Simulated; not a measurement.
Total energies of InCl2(vinyl) (C₂H₃Cl₂In) from the program at PBE0-D4/def2-TZVPD, gas phase (1 Eh = 27.2114 eV = 2625.5 kJ/mol). The reference geometry is relaxed at r2SCAN-D4/def2-SVP.

Cartesian coordinates in Å:
```
In 0.312 0.839 1.169
Cl -0.496 2.045 3.010
Cl 2.655 0.910 0.956
C -0.784 -0.268 -0.277
C -0.124 -0.887 -1.264
H -1.877 -0.324 -0.206
H 0.969 -0.847 -1.357
H -0.655 -1.468 -2.030
```

| state | geometry | energy (Eh) |
| --- | --- | --- |
| charge 0 singlet | reference | -1188.29305 |
| charge -1 doublet | reference | -1188.31290 |
| free In atom (doublet) | – | -190.11403 |
| free Cl atom (doublet) | – | -459.99797 |
| free C atom (triplet) | – | -37.80543 |
| free H atom (doublet) | – | -0.50104 |

In the def2 sets In takes a core potential; there is no spin–orbit coupling.

Q: Work out the vertical electron affinity, to the doublet.

A: E(charge 0 singlet) − E(charge -1 doublet) = -1188.29305 − (-1188.31290) = 0.01985 Eh = 0.54 eV.

Q: What is the binding energy per atom against free atoms?

A: Atoms: 1 × (-190.11403) + 2 × (-459.99797) + 2 × (-37.80543) + 3 × (-0.50104) = -1187.22395 Eh. Binding: -1187.22395 − (-1188.29305) = 1.06910 Eh = 29.09 eV, or 3.64 eV for each of 8 atoms (no zero-point energy, no counterpoise term).

At PBE0-D4/def2-TZVPD the highest occupied level of the charge -1 doublet lies above zero (up to 1.02 eV). By energy differences its removal costs 0.54 eV (vertical, to the charge 0 singlet, at PBE0-D4/def2-TZVPD); a positive level beside a positive removal energy at the same level points to self-interaction error.

Timing: of two timed runs behind this (PBE0-D4/def2-TZVPD single point; inputs of 8 atoms), the shorter took 5.5 s of wall time and the longer 33 s, on 2 threads of AMD EPYC 7R13. Launch command: `dft run in.yaml --threads 2 --pin off --events-out ev --progress --plain --max-ram 20480MiB --backend cpu`. The hosts were shared, and the program was a development build.
